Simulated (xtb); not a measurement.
bismuth atom (Bi), quartet.

Input for xtb:
```
$ xtb coord --gfn 2 --uhf 3 --json

# file coord
$coord
      0.0000000000       0.0000000000       0.0000000000  bi
$end
```

Question: Predict the total energy from GFN2-xTB in xtb.

Answer: -2.2630 Eh
